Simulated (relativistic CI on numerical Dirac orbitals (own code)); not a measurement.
## Inner-shell lines of Mt78+

Computed by Dirac-Coulomb-Breit CI, separate exchange-only KLI orbitals for each configuration, model QED, valence Slater integrals scaled by 0.85 (own radial code, finite nucleus).

Configurations in the expansion (outside the closed core [Ne] 3s2 3d10): 3p6 4s2 4p, 3p5 4s2 4p 4d, 3p5 4s2 4p 5s, 3p5 4s2 4p 5d, 3p6 4s 4p2, 3p5 4s 4p2 5s. Levels of other configurations are missing.

The table holds the strongest lines. The upper levels have an inner-shell vacancy. Auger decay, open to those above the ionisation limit, is not computed, and radiative decays to configurations outside the model are missing too. Absolute energies can be off by a few tenths of a per cent, and at this charge the scaling can make term splittings too narrow, so close lines can change order. LS names give the leading component, which can be well under half, for lower levels too. Brackets number the levels in order of energy.

```
  λ (Å)                       Upper                   Lower   A (s⁻¹)  gA (s⁻¹)
1.99085   3p5 4s2 4p 4d 2D_5/2 [40]  3p6 4s2 4p 2P°_3/2 [3]  2.97e+14  1.78e+15
1.98869   3p5 4s2 4p 4d 2P_1/2 [20]  3p6 4s2 4p 2P°_1/2 [1]  7.49e+14  1.50e+15
1.98858   3p5 4s2 4p 4d 2P_3/2 [42]  3p6 4s2 4p 2P°_3/2 [3]  2.44e+14  9.75e+14
1.98794   3p5 4s2 4p 4d 2D_3/2 [22]  3p6 4s2 4p 2P°_1/2 [1]  7.21e+14  2.88e+15
1.98748   3p5 4s2 4p 4d 2D_5/2 [44]  3p6 4s2 4p 2P°_3/2 [3]  4.09e+14  2.46e+15
1.98735   3p5 4s2 4p 4d 2P_1/2 [45]  3p6 4s2 4p 2P°_3/2 [3]  4.64e+14  9.27e+14
1.98385   3p5 4s2 4p 4d 2P_3/2 [47]  3p6 4s2 4p 2P°_3/2 [3]  4.88e+14  1.95e+15
 1.9823   3p5 4s2 4p 4d 2S_1/2 [49]  3p6 4s2 4p 2P°_3/2 [3]  2.90e+14  5.79e+14
1.59903  3p5 4s 4p2 5s 4D°_7/2 [99]   3p6 4s 4p2 2D_5/2 [5]  6.26e+13  5.01e+14
1.47553   3p5 4s2 4p 4d 2D_3/2 [69]  3p6 4s2 4p 2P°_1/2 [1]  1.99e+14  7.94e+14
1.47313  3p5 4s2 4p 5d 2D_3/2 [132]  3p6 4s2 4p 2P°_3/2 [3]  1.14e+14  4.58e+14
1.47267  3p5 4s2 4p 4d 2D_5/2 [134]  3p6 4s2 4p 2P°_3/2 [3]  2.08e+14  1.25e+15
1.46745   3p5 4s2 4p 5d 2D_3/2 [73]  3p6 4s2 4p 2P°_1/2 [1]  1.73e+14  6.94e+14
 1.4673   3p5 4s2 4p 5d 2P_1/2 [75]  3p6 4s2 4p 2P°_1/2 [1]  4.20e+14  8.41e+14
1.46727   3p5 4s2 4p 5d 2D_3/2 [77]  3p6 4s2 4p 2P°_1/2 [1]  2.41e+14  9.65e+14
1.46598  3p5 4s2 4p 5d 2D_5/2 [142]  3p6 4s2 4p 2P°_3/2 [3]  3.13e+14  1.88e+15
1.46595  3p5 4s2 4p 5d 2P_3/2 [143]  3p6 4s2 4p 2P°_3/2 [3]  3.93e+14  1.57e+15
1.46562  3p5 4s2 4p 5d 2S_1/2 [144]  3p6 4s2 4p 2P°_3/2 [3]  4.20e+14  8.40e+14
1.15863  3p5 4s2 4p 5d 2D_3/2 [185]  3p6 4s2 4p 2P°_1/2 [1]  1.08e+14  4.31e+14
1.15714  3p5 4s2 4p 5d 2D_5/2 [216]  3p6 4s2 4p 2P°_3/2 [3]  1.62e+14  9.71e+14
```

The run behind this took 0.86 s on one thread (processor not recorded).
